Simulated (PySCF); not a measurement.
## How methods differ on the ionisation energy of Rn

Rn [Rn] (1S) → Rn⁺ [Xe] 4f14 5d10 6s2 6p5 (2P), as a difference of total energies. All numbers are calculated (PySCF 2.14, scalar relativity by spin-free X2C-1e, in x2c-TZVPPall with one added diffuse shell each of s, p, d, f type (12s8p7d4f, 99 functions)). Correlated levels: valence: [Xe] 4f14 5d10 frozen. The calculations carry no spin-orbit coupling.

```json
{"method": "UHF", "ionisation energy (eV)": "10.771", "plus first-order spin-orbit estimate": "9.650", "error of that sum (eV)": "-1.098"}
{"method": "MP2 (valence)", "ionisation energy (eV)": "11.522", "plus first-order spin-orbit estimate": "10.401", "error of that sum (eV)": "-0.347"}
{"method": "SCS-MP2 (valence)", "ionisation energy (eV)": "11.464", "plus first-order spin-orbit estimate": "10.342", "error of that sum (eV)": "-0.406"}
{"method": "CCSD (valence)", "ionisation energy (eV)": "11.455", "plus first-order spin-orbit estimate": "10.334", "error of that sum (eV)": "-0.414"}
{"method": "CCSD(T) (valence)", "ionisation energy (eV)": "11.496", "plus first-order spin-orbit estimate": "10.374", "error of that sum (eV)": "-0.374"}
```

Reference: 10.748 eV (measured; NIST Atomic Spectra Database, ionization energies).

A first-order spin-orbit estimate (lowest level to lowest level, LS coupling) adds -1.121 eV.

Errors of the correlated levels include the incompleteness of this basis and the frozen core.
